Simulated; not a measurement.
`B[SiH2]CCl` and `N[SiH2]CCl` differ in one atom or group.

PBE0-D4/def2-TZVP geometries, multiplicity 1. Each molecule was computed in one conformer, which needn't be the lowest.

| property | `B[SiH2]CCl` |
| --- | --- |
| HOMO energy (PBE/def2-TZVPP) / eV | -6.55 |
| HOMO energy (ωB97M-V/def2-TZVPP) / eV | -9.92 |
| LUMO energy (ωB97M-V/def2-TZVPP) / eV | 0.90 |
| HOMO–LUMO gap (B3LYP/def2-TZVPP) / eV | 6.41 |
| LUMO energy (PBE0/def2-TZVPP) / eV | -0.97 |
| ideal-gas entropy at 298 K and 1 bar (rigid rotor, harmonic PBE0-D4/def2-TZVP) / J/(mol·K) | 324 |

What does the change do to each property? (Estimate.)

The program gave:
| property | `N[SiH2]CCl` | shift |
| --- | --- | --- |
| HOMO energy (PBE/def2-TZVPP) / eV | -6.06 | 0.49 |
| HOMO energy (ωB97M-V/def2-TZVPP) / eV | -9.77 | 0.15 |
| LUMO energy (ωB97M-V/def2-TZVPP) / eV | 1.98 | 1.08 |
| HOMO–LUMO gap (B3LYP/def2-TZVPP) / eV | 7.31 | 0.90 |
| LUMO energy (PBE0/def2-TZVPP) / eV | 0.34 | 1.31 |
| ideal-gas entropy at 298 K and 1 bar (rigid rotor, harmonic PBE0-D4/def2-TZVP) / J/(mol·K) | 334 | 10 |

With PBE0 the HOMO rises by 0.30 eV and the LUMO rises by 1.31 eV, so the gap widens by about 1.01 eV. PBE moves the HOMO by 0.49 eV and ωB97M-V by 0.15 eV. Modes under 60 cm⁻¹, often nearly free rotors, make the harmonic entropy too high.

B3LYP here is the variant with VWN-RPA as its local correlation; programs differ in this.

Positive LUMOs are unbound, so they and the gaps depend on the basis.

Wall times of runs on species here (10 atoms): PBE0-D4/def2-TZVPP single point (2 runs), 2.4 to 4.1 s each; B97M-V/def2-TZVPP single point (2 runs), 6 to 15 s each; wB97M-V/def2-TZVPP single point (2 runs), 7.5 to 17 s each; PBE0-D4/def2-TZVP relaxation (2 runs), 23 to 49 s each; PBE0-D4/def2-TZVP vibrational analysis (2 runs), 98 s to 2.9 min each. They ran on 2 threads of Arm Neoverse V2 or Intel Xeon 6975P-C. The hosts were shared, so the times are rough. The program was a development build.
